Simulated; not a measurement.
Series TcO3X: PBE0-D4/def2-TZVP single points on relaxed structures, gas phase. Core potentials for Tc, no spin–orbit coupling. Binding counts from free atoms in the multiplicity of their measured ground term, without zero-point energy. Names give formal oxidation states. The structures are stationary points that may keep the symmetry of their start. Remarks come from the PBE and PBE0 runs and from stability tests at other levels; not every state was tested. HOMO above LUMO (over both spins in singlets and doublets, within one spin in higher multiplets; at PBE or PBE0), or a gap under 0.15 eV within one spin, warns that the state may not be the lowest or that an electron is smeared out.

```json
{"species": "TcO3Br (TcBrO3)", "atoms": "5", "state": "singlet", "geometry": "r2SCAN-D4/def2-SVP", "HOMO (eV)": "-9.63", "LUMO (eV)": "-4.18", "gap (eV)": "5.45", "vertical IE (eV)": "11.77", "vertical triplet (eV)": "3.19", "binding per atom (eV)": "3.98", "point group (within 0.1 Å)": "C3v", "remarks": "restricted SCF unstable in HF, gap within one spin near zero at PBE or PBE0 (+1 doublet), gap within one spin near zero at PBE or PBE0 (triplet)"}
{"species": "TcO3F", "atoms": "5", "state": "singlet", "geometry": "r2SCAN-D4/def2-SVP", "HOMO (eV)": "-10.34", "LUMO (eV)": "-4.18", "gap (eV)": "6.15", "vertical IE (eV)": "12.51", "vertical triplet (eV)": "3.35", "binding per atom (eV)": "4.28", "point group (within 0.1 Å)": "C3v", "remarks": "restricted SCF unstable in HF, spin-contaminated (⟨S²⟩ up to 0.85) (+1 doublet), gap within one spin near zero at PBE or PBE0 (triplet)"}
{"species": "TcO3Cl (TcClO3)", "atoms": "5", "state": "singlet", "geometry": "r2SCAN-D4/def2-SVP", "HOMO (eV)": "-10.21", "LUMO (eV)": "-4.23", "gap (eV)": "5.98", "vertical IE (eV)": "12.15", "vertical triplet (eV)": "3.23", "binding per atom (eV)": "4.07", "point group (within 0.1 Å)": "C3v", "remarks": "restricted SCF unstable in HF, gap within one spin near zero at PBE or PBE0 (+1 doublet), spin-contaminated (⟨S²⟩ up to 0.85) (+1 doublet), gap within one spin near zero at PBE or PBE0 (triplet)"}
{"species": "TcO3H", "atoms": "5", "state": "singlet", "geometry": "PBE-D4/def2-TZVP", "HOMO (eV)": "-10.14", "LUMO (eV)": "-4.21", "gap (eV)": "5.93", "vertical IE (eV)": "12.27", "vertical triplet (eV)": "3.06", "binding per atom (eV)": "3.93", "point group (within 0.1 Å)": "C3v", "remarks": "restricted SCF unstable in HF, spin-contaminated (⟨S²⟩ up to 0.85) (+1 doublet), gap within one spin near zero at PBE or PBE0 (triplet)"}
{"species": "TcO3(OH) (TcO4H)", "atoms": "6", "state": "singlet", "geometry": "PBE0-D4/def2-SVP", "HOMO (eV)": "-9.86", "LUMO (eV)": "-3.62", "gap (eV)": "6.23", "vertical IE (eV)": "11.93", "vertical triplet (eV)": "3.43", "binding per atom (eV)": "4.20", "point group (within 0.1 Å)": "–", "remarks": "restricted SCF unstable in HF, gap within one spin near zero at PBE or PBE0 (+1 doublet), spin-contaminated (⟨S²⟩ up to 0.84) (+1 doublet)"}
{"species": "TcO3(NH2) (TcNO3H2)", "atoms": "7", "state": "singlet", "geometry": "PBE-D4/def2-SVP", "HOMO (eV)": "-8.81", "LUMO (eV)": "-3.71", "gap (eV)": "5.10", "vertical IE (eV)": "10.83", "vertical triplet (eV)": "2.90", "binding per atom (eV)": "3.99", "point group (within 0.1 Å)": "–", "remarks": "restricted SCF unstable in HF, gap within one spin near zero at PBE or PBE0 (triplet)"}
{"species": "TcO3(CH3) (CH3O3Tc)", "atoms": "8", "state": "singlet", "geometry": "B3LYP-D4/def2-SVP", "HOMO (eV)": "-9.72", "LUMO (eV)": "-3.59", "gap (eV)": "6.13", "vertical IE (eV)": "11.71", "vertical triplet (eV)": "3.32", "binding per atom (eV)": "4.13", "point group (within 0.1 Å)": "C3v", "remarks": "restricted SCF unstable in HF, gap within one spin near zero at PBE or PBE0 (+1 doublet), spin-contaminated (⟨S²⟩ up to 0.84) (+1 doublet), gap within one spin near zero at PBE or PBE0 (triplet)"}
```

The gap (eV) runs from 5.10 (TcO3(NH2)) to 6.23 (TcO3(OH)). The vertical IE (eV) runs from 10.83 (TcO3(NH2)) to 12.51 (TcO3F). The vertical triplet (eV) runs from 2.90 (TcO3(NH2)) to 3.43 (TcO3(OH)).

Wall time of the runs, where recorded: PBE-D4/def2-TZVP relaxation (5 atoms), 3.8 s on 4 threads; PBE-D4/def2-SVP relaxation (7 atoms), 5.5 s on 4 threads; PBE0-D4/def2-TZVP single point (21 runs, 5 to 8 atoms), 0.95 to 37 s each on 2 to 4 threads; B3LYP-D4/def2-SVP relaxation (8 atoms), 9.5 s on 4 threads; r2SCAN-D4/def2-SVP relaxation (3 runs, 5 atoms), 4.6 to 36 s each on 2 to 4 threads; PBE0-D4/def2-SVP relaxation (6 atoms), 26 s on 4 threads. They ran on various Arm Neoverse and Intel Xeon processors. Launch command of the longest: `dft run in.yaml --threads 2 --pin off --events-out ev --progress --plain --max-ram 4352MiB`. Each time covers all that its run computed. The hosts were shared with other jobs. The program was a development build.
